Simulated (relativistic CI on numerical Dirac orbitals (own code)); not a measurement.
Radial Dirac CI calculation of Pa²⁰⁺.

Command:

```sh
python run_levels.py task.json out
```

Input:

```
atom Pa  Z=91  charge=20  electrons=71
nucleus A=231  rms_radius_fm=7.4094
hamiltonian dirac-coulomb  breit=on  qed=on  c_scale=1
orbitals kli  potential=per-configuration
slater_scale 1
correlation none
mixing on
grid step=0.0125 r_max=28.8
scf mixing=0.4 start=green max_iterations=150 tolerance=1e-10 node_fill=0.05
configurations
  [Xe] 4f14 5d3
end
```

Output:

```
SCF 1: [Xe] 4f14 5d3
 iter      energy (Ha)   residual   last orbital (Ha)
    1    -26777.628952   7.46e+00    -34.27086
    2    -27059.650897   3.42e+00    -24.50003
    3    -27125.904868   4.69e-01    -18.00454
    4    -27127.711802   3.58e-01    -18.23761
    5    -27128.373671   2.77e-02    -17.61454
    6    -27128.374061   6.42e-03    -17.58949
    7    -27128.375444   1.15e-03    -17.58579
    8    -27128.375585   3.59e-05    -17.58699
    9    -27128.375593   6.03e-05    -17.58700
   10    -27128.375586   4.61e-07    -17.58692
   11    -27128.375586   3.07e-07    -17.58692
   12    -27128.375586   4.09e-10    -17.58692
   13    -27128.375586   6.50e-11    -17.58692
orbital energies (Ha): 4d5/2 -40.8804  4f5/2 -28.9884  4f7/2 -28.6015  5s -25.8092  5p1/2 -23.5513  5p3/2 -21.4436  5d3/2 -17.9507  5d5/2 -17.5869
configuration averages (Ha): Dirac-Coulomb, Breit, QED
  5d3                         -27128.375586   35.991711   25.201705
levels: no., configuration, term, J, E (cm-1), weight
   1 5d3                    4F   3/2              0.0  0.53
   2 5d3                    4F   5/2          60698.0  0.86
   3 5d3                    4P   3/2          73124.3  0.40
   4 5d3                    2G   7/2          79232.6  0.44
   5 5d3                    2G   9/2          81601.4  0.42
   6 5d3                    4P   1/2          82621.1  0.61
   7 5d3                    4P   5/2         119656.0  0.51
   8 5d3                    4F   7/2         139876.4  0.56
   9 5d3                    4F   9/2         147562.6  0.53
  10 5d3                    4P   3/2         156089.6  0.41
  11 5d3                    2P   1/2         161361.0  0.61
  12 5d3                    2H   11/2        166303.6  1.00
  13 5d3                    2D   5/2         167448.5  0.47
  14 5d3                    2D   5/2         178878.2  0.46
lowest total energy -27067.858248 Ha
end: converged
```

Against the reference input this run has: SCF tolerance 1e-10, nuclear radius 7.4094 fm, end of the grid at 28.8 bohr. The reference run ends at -27075.012785 Ha with Breit and QED terms. With a changed speed of light or nuclear radius the levels are not those of the real ion, and the QED model is not rescaled.
